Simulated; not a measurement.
Reactions of `OC1N[B]1[GeH3]`.

Computed with an electronic-structure code on PBE0-D4/def2-TZVP structures; ΔE is electronic, products minus reactants. CCSD(T)/CBS is the MP2 limit (def2-TZVPP, def2-QZVPP) plus CCSD(T) − MP2 in def2-TZVPP, frozen cores. This one scheme is used for every species, atoms too. DFT in def2-TZVPP. Open shells (•) are unrestricted, without spin–orbit coupling. Spin–orbit coupling would lower the free atoms: a little for B, C, O; clearly for Ge. Bonds to As, Ge are less sure, by a few kJ/mol each and by 10 to 20 or more in all where they break to atoms, as the def2 sets lack core-valence functions. Scalar relativity is left out up to krypton. Each species was taken in one conformer, which may not be the lowest.

| reaction | ωB97X-V (kJ/mol) | CCSD/CBS(def2) (kJ/mol) | r2SCAN-D4 (kJ/mol) | PBE0-D4 (kJ/mol) |
| --- | --- | --- | --- | --- |
| `OC1N[B]1[GeH3]` + `O[AsH2]` → `O[AsH][GeH3]` + `OC1BN1` | -24 | -22 | -25 | -25 |
| `OC1N[B]1[GeH3]` + `C=C(N)O` → `C=C(N)[O][GeH3]` + `OC1BN1` | -15 | -12 | -8 | -2 |
| `OC1N[B]1[GeH3]` + H₂ → `OC1BN1` + GeH₄ | -16 | -14 | -9 | -10 |
| `OC1N[B]1[GeH3]` + `O[Si](F)(Cl)Cl` → `F[Si](Cl)(Cl)[O][GeH3]` + `OC1BN1` | -40 | -37 | -32 | -27 |
| `OC1N[B]1[GeH3]` → `OC1BN1` + `[GeH2]` | 182 | 174 | 193 | 188 |
| `OC1N[B]1[GeH3]` → `[CH3][Ge]1([NH2])[BH][O]1` | -206 | -221 | -224 | -204 |
| `OC1N[B]1[GeH3]` → B• + C• + Ge• + 6 H• + N• + O• | 3845 | 3748 | 3839 | 3837 |
| `OC1N[B]1[GeH3]` + `[SiH3][GeH2][SiH2][GeH2][GeH3]` → `[GeH3][SiH2][GeH2][SiH2][GeH2][GeH3]` + `OC1BN1` | -17 | -16 | -18 | -21 |
| `OC1N[B]1[GeH3]` + `N[SiH](F)Cl` → `F[SiH](Cl)[NH][GeH3]` + `OC1BN1` | -4 | -2 | 4 | 6 |
| `OC1N[B]1[GeH3]` + `O[SiH2]F` → `F[SiH2][O][GeH3]` + `OC1BN1` | -33 | -29 | -25 | -19 |

Q: Give the CCSD(T)/CBS values in the same order. (An estimate is asked.)

A: The calculation gave: -21, -11, -8, -34, 181, -228, 3816, -16, 0, -26 kJ/mol.

Largest T1 diagnostic: 0.015, for `[CH3][Ge]1([NH2])[BH][O]1`.

Wall times of runs on species here (2 to 20 atoms): PBE0-D4/def2-TZVPP single point (18 runs), 0.05 to 13 s each on 2 to 6 threads, plus one NVIDIA H100 GPU for 3 of the runs; CCSD(T)/def2-TZVPP single point (18 runs), 0.1 s to 7.1 min each on 2 to 6 threads, plus one NVIDIA H100 GPU for 3 of the runs. They ran on various Arm Neoverse processors (where recorded). Some hosts and some GPUs were shared, so the times are rough. The program was a development build.
